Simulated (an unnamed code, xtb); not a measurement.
Two isomers of C4H4BrNO

Structure I is `Cc1coc(Br)n1`, a singlet and structure II is `Cc1ncc(Br)o1`, a singlet. Both are isolated molecules in the gas phase, relaxed with B3LYP-D3(BJ)/def2-SVP.

I (Å):

```yaml
atoms:
  - { symbol: C, position_ang: [0.7511, 1.0394, -0.6947] }
  - { symbol: C, position_ang: [-0.0900, 0.6410, 0.4698] }
  - { symbol: C, position_ang: [-1.0410, 1.3463, 1.1466] }
  - { symbol: C, position_ang: [-0.8481, -0.6075, 2.0122] }
  - { symbol: Br, position_ang: [-1.2451, -1.9751, 3.2151] }
  - { symbol: N, position_ang: [0.0132, -0.6221, 1.0533] }
  - { symbol: O, position_ang: [-1.5349, 0.5437, 2.1455] }
  - { symbol: H, position_ang: [1.8208, 0.9776, -0.4391] }
  - { symbol: H, position_ang: [0.5255, 2.0669, -1.0137] }
  - { symbol: H, position_ang: [0.5800, 0.3615, -1.5460] }
  - { symbol: H, position_ang: [-1.4608, 2.3440, 1.0650] }
```

II (Å):

```
atom    x (Å)    y (Å)    z (Å)
   C   0.7291   1.2547  -0.8306
   C  -0.1086   0.8085   0.3108
   C  -1.5895   0.5040   1.8225
   C  -0.6117  -0.4261   2.0118
  Br  -0.3657  -1.7931   3.2483
   N  -1.2429   1.2798   0.7289
   O   0.3404  -0.2452   1.0555
   H   1.7262   1.5744  -0.4880
   H   0.8718   0.4400  -1.5584
   H   0.2301   2.0972  -1.3247
   H  -2.5010   0.6574   2.3950
```

Estimate which is lower in electronic energy at CCSD(T)/def2-SVP + ΔMP2/def2-TZVPP, and by roughly how much.

The CCSD(T)/def2-SVP + ΔMP2/def2-TZVPP calculation puts structure II lower, by 8.9 kJ/mol.

Level by level:

```
                             level               geometry  E(II) − E(I) (kJ/mol)  departure from the last row (kJ/mol)  job, with rough time for the two
                          GFN2-xTB               GFN2-xTB                    −2.3                                  +6.6                      optimisation
                         HF/STO-3G               GFN2-xTB                    −7.5                                  +1.4               single point, 0.4 s
                r2SCAN-D4/def2-SVP               GFN2-xTB                    −8.2                                  +0.7               single point, 3.3 s
             B3LYP-D3(BJ)/def2-SVP  B3LYP-D3(BJ)/def2-SVP                    −7.9                                  +1.0                optimisation, 25 s
                       HF/def2-SVP  B3LYP-D3(BJ)/def2-SVP                   −10.4                                  −1.5           part of the CCSD(T) run
                      MP2/def2-SVP  B3LYP-D3(BJ)/def2-SVP                    −7.2                                  +1.7           part of the CCSD(T) run
                  CCSD(T)/def2-SVP  B3LYP-D3(BJ)/def2-SVP                    −7.9                                  +1.0                      single point
CCSD(T)/def2-SVP + ΔMP2/def2-TZVPP  B3LYP-D3(BJ)/def2-SVP                    −8.9                                                      single point, 65 s
```

As drawn, both hold the same kinds of bond in the same numbers.

None of the levels shown reverses the order. The largest departure from CCSD(T)/def2-SVP + ΔMP2/def2-TZVPP is that of GFN2-xTB, 6.6 kJ/mol. The last row adds to CCSD(T) the change of the MP2 difference between the two basis sets, here −1.0 kJ/mol.

With thermal terms from frequencies at re-optimised GFN2-xTB minima (ideal gas, soft modes damped towards free rotors, one conformer each, 298.15 K, 1 atm): on the last row, ΔE + ΔZPE = −9.2, ΔH = −9.1, ΔG = −9.5 kJ/mol.

The correlated steps freeze 15 core orbitals; the filled d shell of Br is correlated, in a basis made for valence electrons. Run with the unnamed code, xtb 6.7.1; the last row on 4 threads of Arm Neoverse V2 on a shared host.
